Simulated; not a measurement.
Consider the substitution at a C–C bond: `CC(C)(C)C(=O)CC=O` + `C=CNCC` → `C=CN(CC)C(C)(C)C` + `O=CCC=O`.

Gas-phase electronic energies from the program, PBE0-D4/def2-TZVP geometries. CBS: MP2 limit from def2 TZ/QZ plus the TZ coupled-cluster correction, frozen cores. DFT in def2-TZVPP. B3LYP here is the variant with VWN-RPA as its local correlation; programs differ in this. One conformer a species, not always the lowest.

(1) Is it downhill or uphill in electronic energy at CCSD(T)/CBS, and by how much? (An estimate is asked.)

(2) What do these levels give: r2SCAN-D4, PBE0-D4, B3LYP-D4, ωB97X-V, ωB97M-V, B2PLYP, PBE, PBE0, B3LYP, HF/def2-TZVPP, MP2/def2-QZVPP, SCS-MP2/def2-QZVPP? (Best estimate.)

Largest T1 diagnostic among the species: 0.016.

## Answers

(1) The calculation gave: Uphill: ΔE = +56.7 kJ/mol.

(2) Computed: r2SCAN-D4 62.0, PBE0-D4 59.6, B3LYP-D4 57.0, ωB97X-V 59.0, ωB97M-V 58.6, B2PLYP 62.4, PBE 64.5, PBE0 66.0, B3LYP 68.0, HF/def2-TZVPP 77.4, MP2/def2-QZVPP 54.3, SCS-MP2/def2-QZVPP 56.9 kJ/mol.

In def2-TZVPP, CCSD(T) changes the Hartree–Fock value by −22.4 kJ/mol (the triples alone add −3.3 kJ/mol) and MP2 changes it by −24.0 kJ/mol. The D4 term adds −11.0 kJ/mol with B3LYP and −6.5 kJ/mol with PBE0; it sums over pairs of atoms, weighted by their polarisabilities, and B3LYP, whose exchange is more repulsive, gets the larger term.

Wall times of runs on species here (9 to 26 atoms): PBE0-D4/def2-TZVPP single point (4 runs), 2.2 to 11 s each on 2 to 4 threads, plus one NVIDIA H100 GPU for 3 of the runs; PBE0-D4/def2-TZVP vibrational analysis, 5.7 min on 2 threads. The processor was AMD EPYC 7R13 (where recorded). Some hosts and some GPUs were shared, so the times are rough. The program was a development build.
